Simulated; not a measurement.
**What each rung costs, and what it gives**

The pair of NH4⁺ (SMILES [NH4+], atoms 1–5) and C6H6 (SMILES c1ccccc1, atoms 6–17), both closed shells, in one local arrangement (a lower one may exist), relaxed at PBE0-D4/def2-TZVP:

```
17
angstrom
N -0.2484 -0.2173 -2.0398
H 0.1208 -1.0533 -1.5783
H 0.4159 0.1243 -2.7332
H -0.3748 0.4834 -1.2826
H -1.1418 -0.4261 -2.4838
C -0.3906 -1.1933 1.0544
C 0.9752 -0.9916 0.8752
C 1.4669 0.2893 0.6478
C 0.5926 1.3711 0.6005
C -0.7748 1.1699 0.7800
C -1.2654 -0.1136 1.0082
H -0.7688 -2.1880 1.2620
H 1.6600 -1.8294 0.9458
H 2.5332 0.4496 0.5367
H 0.9773 2.3741 0.4539
H -1.4520 2.0167 0.7761
H -2.3253 -0.2658 1.1771
```

Interaction energies are counterpoise-corrected; the time is that of the whole pair.

Basis: as named in each row; cores frozen in the correlated methods. B3LYP uses VWN-RPA correlation. Extrapolation: Hartree–Fock as exp(−7.88 √X), correlation as X^−2.97.

Times are rough, for one single point on 2 threads of a shared host (AMD EPYC 7R13), with one NVIDIA H100 (or a share of it) where marked.

The estimate by CCSD(T) at an estimated basis limit (MP2 extrapolated from triple and quadruple zeta, plus CCSD(T) − MP2 in triple zeta) is -0.837 eV.

```json
{"method": "HF", "basis": "STO-3G", "time (s)": "under 1", "interaction energy (eV)": "-0.268", "method less estimate": "0.569"}
{"method": "PBE-D4", "basis": "STO-3G", "time (s)": "2", "interaction energy (eV)": "-0.649", "method less estimate": "0.188"}
{"method": "SPW92", "basis": "def2-SVP", "time (s)": "2", "interaction energy (eV)": "-0.964", "method less estimate": "-0.127"}
{"method": "CCSD(T)", "basis": "def2-SVP", "time (s)": "2 (H100)", "interaction energy (eV)": "-0.624", "method less estimate": "0.213"}
{"method": "revPBE-D4", "basis": "def2-TZVPPD", "time (s)": "2 (H100)", "interaction energy (eV)": "-0.834", "method less estimate": "0.003"}
{"method": "B3LYP-D4", "basis": "def2-TZVPPD", "time (s)": "3 (H100)", "interaction energy (eV)": "-0.829", "method less estimate": "0.008"}
{"method": "B3LYP-D4", "basis": "6-31G", "time (s)": "3", "interaction energy (eV)": "-0.820", "method less estimate": "0.017"}
{"method": "PBE-D4", "basis": "def2-SVP", "time (s)": "3", "interaction energy (eV)": "-0.816", "method less estimate": "0.021"}
{"method": "PBE-D4", "basis": "def2-TZVPPD", "time (s)": "3 (H100)", "interaction energy (eV)": "-0.863", "method less estimate": "-0.026"}
{"method": "PBE0-D4", "basis": "def2-TZVPPD", "time (s)": "3 (H100)", "interaction energy (eV)": "-0.879", "method less estimate": "-0.042"}
{"method": "BLYP-D4", "basis": "def2-TZVPPD", "time (s)": "3 (H100)", "interaction energy (eV)": "-0.807", "method less estimate": "0.031"}
{"method": "r2SCAN-D4", "basis": "def2-TZVPPD", "time (s)": "3 (H100)", "interaction energy (eV)": "-0.855", "method less estimate": "-0.018"}
{"method": "HSE06-D4", "basis": "def2-TZVPPD", "time (s)": "3 (H100)", "interaction energy (eV)": "-0.874", "method less estimate": "-0.037"}
{"method": "wB97X-V", "basis": "def2-TZVPPD", "time (s)": "4 (H100)", "interaction energy (eV)": "-0.845", "method less estimate": "-0.007"}
{"method": "PBE0-D4", "basis": "def2-SVP", "time (s)": "4", "interaction energy (eV)": "-0.820", "method less estimate": "0.018"}
{"method": "B97M-V", "basis": "def2-TZVPPD", "time (s)": "4 (H100)", "interaction energy (eV)": "-0.811", "method less estimate": "0.026"}
{"method": "B2PLYP", "basis": "def2-TZVPPD", "time (s)": "4 (H100)", "interaction energy (eV)": "-0.755", "method less estimate": "0.082"}
{"method": "wB97M-V", "basis": "def2-TZVPPD", "time (s)": "5 (H100)", "interaction energy (eV)": "-0.862", "method less estimate": "-0.024"}
{"method": "MP2", "basis": "def2-QZVPPD", "time (s)": "6 (H100)", "interaction energy (eV)": "-0.869", "method less estimate": "-0.032"}
{"method": "wB97M-V", "basis": "def2-SVP", "time (s)": "12", "interaction energy (eV)": "-0.799", "method less estimate": "0.038"}
{"method": "CCSD(T)", "basis": "def2-TZVPPD", "time (s)": "36 (H100)", "interaction energy (eV)": "-0.804", "method less estimate": "0.034"}
```

T1 diagnostic: at most 0.011. The restricted Hartree–Fock reference is unstable towards an unrestricted one at one or more of these structures.
